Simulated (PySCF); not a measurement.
C2H9FOSi2, SMILES CO[Si@H](F)[SiH2]C. Heavy atoms are numbered as in [CH3:1][O:2][Si@H:3]([F:4])[SiH2:5][CH3:6]. Hydrogens are named by the atom that carries them.

Geometry: B3LYP-D3(BJ)/def2-SVP. The structure was generated by enumeration; whether it is a known compound was not checked. One conformer was computed; it need not be the lowest.

Calculation: PySCF with PBE/def2-TZVP.

ESP charges are fitted to the potential on shells at 1.4 to 2.0 van der Waals radii. Atomic charges (e), one atom of each kind:

| atom | IAO | Mulliken | ESP fit | meta-Löwdin |
|---|---|---|---|---|
| C1 (CH3) | -0.22 | [?] | -0.39 | -0.13 |
| O2 | -0.61 | -0.29 | -0.15 | -0.58 |
| Si3 (SiH) | 1.08 | [?] | 0.32 | 0.97 |
| F4 | -0.53 | -0.30 | -0.22 | -0.49 |
| Si5 (SiH2) | 0.41 | 0.08 | 0.28 | 0.32 |
| C6 (CH3) | -0.71 | -0.47 | -0.57 | -0.57 |
| H on C1 | 0.13 | [?] | 0.15 | 0.11 |
| H on Si3 | -0.16 | -0.06 | -0.06 | -0.12 |
| H on Si5 | -0.10 | [?] | -0.08 | -0.07 |
| H on C6 | 0.17 | [?] | 0.17 | 0.14 |

**Question.** What belongs in the gaps? (Estimate from the structure and the level; the computed values follow.)

**Answer.** 
- C1 (CH3), Mulliken: -0.22
- Si3 (SiH), Mulliken: 0.51
- H on C1, Mulliken: 0.11
- H on Si5, Mulliken: -0.02
- H on C6, Mulliken: 0.14

**Question.** Give the Mayer and Wiberg (Löwdin basis) orders of the bonds. (Estimate from the structure and the level; the computed values follow.)

**Answer.** 
| bond | Mayer | Wiberg |
|---|---|---|
| C1–O2 | 0.97 | 1.52 |
| O2–Si3 | 1.21 | 1.59 |
| Si3–F4 | 1.11 | 1.69 |
| Si3–Si5 | 0.93 | 1.05 |
| Si5–C6 | 1.02 | 1.26 |
